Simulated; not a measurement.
A set of 12 reactions (substitution), with CCSD(T)/CBS values in kJ/mol:

```
                                                                          reaction     ΔE
                            `[NH2][GeH2][CH2]Cl` + NH₃ → `N[CH2][GeH2][NH2]` + HCl   24.6
                                                    `CNBCBr` + HI → `BrCI` + `BNC`   59.8
    `C=C[SiH2]S[SiH](F)F` + `C[SiH2][TeH]` → `C=C[Te][SiH2]C` + `F[SiH](F)S[SiH3]`   39.8
                         `CC(=N)C[SeH]` + `O[SiH2]O` → `CC(=N)O[SiH2]O` + `C[SeH]`  -16.2
`CC[SiH2][SeH]` + `C[NH][Al]([Cl])[Cl]` → `CC[N](C)[Al]([Cl])[Cl]` + `[SiH3][SeH]`   60.7
             `N#[C][GeH2][C]#N` + `OC(F)[SiH3]` → `N#COC(F)[SiH3]` + `N#[C][GeH3]`  105.8
                                    `FC(F)(F)Br` + `C=CCS` → `C=CCSC(F)(F)F` + HBr  -32.1
      `CN1CCCC1=O` + `[CH3][SnH]([OH])[SH]` → `C[O][SnH]([CH3])[SH]` + `O=C1CCCN1`   48.5
                `N[SiH](F)[CH2][AlH2]` + `N=CO` → `O/C=N/[CH2][AlH2]` + `N[SiH2]F`  127.2
                                                   `BCCCCl` + H–F → `FCCCCl` + BH₃   88.8
                                                `CCCC=O` + CH₃OH → `COCC=O` + `CC`   43.9
                                              `CO/C=C/O` + H–F → `O/C=C\F` + CH₃OH   12.6
```

Isolated molecules relaxed with PBE0-D4/def2-TZVP; ΔE leaves out vibrations. CBS: MP2 limit from def2 TZ/QZ plus the TZ coupled-cluster correction, frozen cores. This one scheme is used for every species. Double bonds are as drawn, so ΔE can hold a change between cis and trans. DFT in def2-TZVPP. B3LYP here is the variant with VWN-RPA as its local correlation; programs differ in this. def2 core potentials past Kr. For Br, Ge, I, Se, Sn, Te outer-core shells are correlated without core-valence functions, which leaves a few kJ/mol of doubt a bond. Scalar relativity is left out up to krypton. Each species was taken in one conformer, which may not be the lowest. Close contacts that the SMILES don't draw, and that count in the energies: Al···F 2.03 Å in `N[SiH](F)[CH2][AlH2]`.

Problem. Give the mean, mean absolute and largest difference (level minus CCSD(T)/CBS, kJ/mol) for: PBE-D4, r2SCAN-D4, B3LYP-D4, ωB97M-V, PBE, PBE0, B3LYP, MP2/def2-TZVPP, SCS-MP2/def2-TZVPP, CCSD/def2-TZVPP, HF/def2-QZVPP, MP2/def2-QZVPP, MP2/CBS(def2), CCSD/CBS(def2). (An estimate is asked.)

Solution. The calculation gave: 
| level | mean | mean absolute | largest |
| --- | --- | --- | --- |
| PBE-D4 | -3.9 | 5.0 | -22.5 |
| r2SCAN-D4 | -2.9 | 6.4 | -18.7 |
| B3LYP-D4 | -5.2 | 6.7 | -15.7 |
| ωB97M-V | -1.9 | 5.1 | -11.0 |
| PBE | -5.0 | 6.7 | -22.5 |
| PBE0 | -3.1 | 5.9 | -17.8 |
| B3LYP | -6.9 | 9.0 | -17.8 |
| MP2/def2-TZVPP | 1.7 | 2.5 | 6.5 |
| SCS-MP2/def2-TZVPP | -1.8 | 3.3 | -8.4 |
| CCSD/def2-TZVPP | -1.5 | 3.9 | -8.5 |
| HF/def2-QZVPP | -8.5 | 12.2 | -33.3 |
| MP2/def2-QZVPP | 2.4 | 3.7 | 7.7 |
| MP2/CBS(def2) | 3.0 | 4.7 | 10.1 |
| CCSD/CBS(def2) | -0.3 | 1.5 | -2.8 |

The largest T1 diagnostic in the set is 0.014, for `N=CO` (customary mark 0.02).

CCSD(T)/CBS is a level of theory with its own doubt, and the functionals carry their triple-zeta basis error, so these figures describe this set and don't rank the functionals.

Wall times of runs on species here (2 to 16 atoms): PBE0-D4/def2-TZVPP single point (46 runs), 0.15 to 8.5 s each on 2 to 4 threads, plus one NVIDIA H100 GPU for 7 of the runs; B3LYP-D4/def2-TZVPP single point (46 runs), 0.25 to 11 s each on 2 to 4 threads, plus one NVIDIA H100 GPU for 7 of the runs; B97M-V/def2-TZVPP single point (29 runs), 0.45 to 13 s each on 2 to 4 threads, plus one NVIDIA H100 GPU for 2 of the runs; CCSD(T)/def2-QZVPP single point (10 runs), 0.75 s to 9.2 min each on 2 threads, plus one NVIDIA H100 GPU for one of the runs; PBE0-D4/def2-TZVP relaxation (46 runs), 0.65 s to 2.9 min each on 2 to 4 threads, plus one NVIDIA H100 GPU for 7 of the runs; PBE0-D4/def2-TZVP vibrational analysis (29 runs), 1.2 s to 3.7 min each on 2 to 4 threads, plus one NVIDIA H100 GPU for 2 of the runs. They ran on various AMD EPYC, Arm Neoverse and Intel Xeon processors (where recorded). Some hosts and some GPUs were shared, so the times are rough. The program was a development build.
